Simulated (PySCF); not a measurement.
Several orderings of computed values.

All species are isolated and taken at one optimised geometry, non-relativistic unless stated; the electronic structure was computed with PySCF and density fitting.

Dipoles, sizes and rotational constants follow the conformer. The torsions of the flexible species, by atom-mapped SMILES:
- `[CH3:1][CH:2]([CH3:3])[C@@H:4]([CH2:5][F:6])[CH:7]([F:8])[F:9]`: C1–C2–C4–C5 -59°, C2–C4–C5–F6 71°, C2–C4–C7–F8 50°
- `[CH2:1]=[CH:2][O:3][SiH2:4][C:5]([CH3:6])([CH3:7])[CH3:8]`: C1–C2–O3–Si4 180°, C2–O3–Si4–C5 180°, O3–Si4–C5–C6 60°
- `[CH3:1][c:2]1[p:3][cH:4][p:5][cH:6][c:7]1[CH:8]1[CH2:9][CH2:10]1`: C6–C7–C8–C9 106°
- `[Cl:1][CH2:2][CH2:3][Cl:4]`: Cl1–C2–C3–Cl4 180°
- `[CH3:1][CH:2]([CH3:3])[O:4][CH:5]1[CH2:6][SiH2:7][CH2:8]1`: C1–C2–O4–C5 -80°, C2–O4–C5–C6 -158°
- `[CH3:1][CH2:2][C@@H:3]([CH3:4])[C@H:5]([F:6])[CH:7]([F:8])[F:9]`: C1–C2–C3–C4 170°, C2–C3–C5–F6 -62°, C3–C5–C7–F8 -156°

The conformers of `FC(F)[C@@H]1CC=CC[SiH+]1` and `C=C[C@H]1CC=CS(=O)(=O)C1` aren't listed.

Problem. Rank by smallest rotational constant, lowest first (GFN2-xTB).
A. `C=CO[SiH2]C(C)(C)C`
B. `CC(C)[C@@H](CF)C(F)F`
C. `Cc1pcpcc1C1CC1`
D. `ClCCCl`
E. `CC(C)OC1C[SiH2]C1`
F. `O=S(F)F`

Solution. C (0.556 GHz), E (0.737 GHz), A (0.830 GHz), B (0.980 GHz), D (1.467 GHz), F (4.602 GHz).

Problem. Give the two extremes of that set in cm⁻¹.

Solution. `Cc1pcpcc1C1CC1`: 0.0186 cm⁻¹; `O=S(F)F`: 0.1535 cm⁻¹.

Problem. Rank by HOMO energy, highest first (PBE0/pcSseg-1 at GFN2-xTB geometries).
A. `O=S(F)F`
B. `ClCCCl`
C. `C(C)([C@H](C(F)F)CF)C`
D. `O=S1(=O)C[C@@H](C=C)CC=C1`
E. `Cc1pcpcc1C1CC1`
F. `O(C=C)[SiH2]C(C)(C)C`
G. `CC(C)OC1C[SiH2]C1`
H. `FC(F)[C@@H]1CC=CC[SiH+]1`

Solution. F (-6.86 eV), E (-6.98 eV), G (-7.12 eV), D (-7.94 eV), B (-8.74 eV), C (-9.02 eV), A (-10.02 eV), H (-11.60 eV).

Problem. Give the two extremes of that set in hartree.

Solution. `FC(F)[C@@H]1CC=CC[SiH+]1`: -0.426 Eh; `C=CO[SiH2]C(C)(C)C`: -0.252 Eh.

Problem. Rank by HOMO–LUMO gap, lowest first (PBE0/pcSseg-1 at GFN2-xTB geometries).
A. `C=C[C@H]1CC=CS(=O)(=O)C1`
B. `FC(F)[C@@H]1CC=CC[SiH+]1`
C. `CC(C)[C@@H](CF)C(F)F`
D. `ClCCCl`
E. `O=S(F)F`
F. `CC[C@@H](C)[C@H](F)C(F)F`

Solution. B (3.18 eV), A (7.14 eV), E (8.18 eV), D (9.06 eV), C (10.23 eV), F (10.36 eV).

Problem. By how much do the two ends of that ranking differ?

Solution. By 7.18 eV, between `CC[C@@H](C)[C@H](F)C(F)F` and `FC(F)[C@@H]1CC=CC[SiH+]1`.

Problem. Rank by dipole moment, highest first (PBE0/pcSseg-1 at GFN2-xTB geometries).
A. `c1c(c(pcp1)C)C1CC1`
B. `ClCCCl`
C. `CC([SiH2]OC=C)(C)C`
D. `O=S(F)F`
E. `FC([C@H](CF)C(C)C)F`
F. `CC(C)OC1C[SiH2]C1`

Solution. A (2.55 D), E (2.21 D), D (1.98 D), F (1.05 D), C (0.73 D), B (0.00 D).

Time and hardware: 9 timed runs behind this (PBE0/pcSseg-1 NMR shielding; inputs of 4 to 22 atoms) took 2.4 s to 2.7 min of wall time each (median 65 s), on one thread of various AMD EPYC, Arm Neoverse and Intel Xeon processors (where recorded). Some hosts were shared with other jobs, which can slow a run.
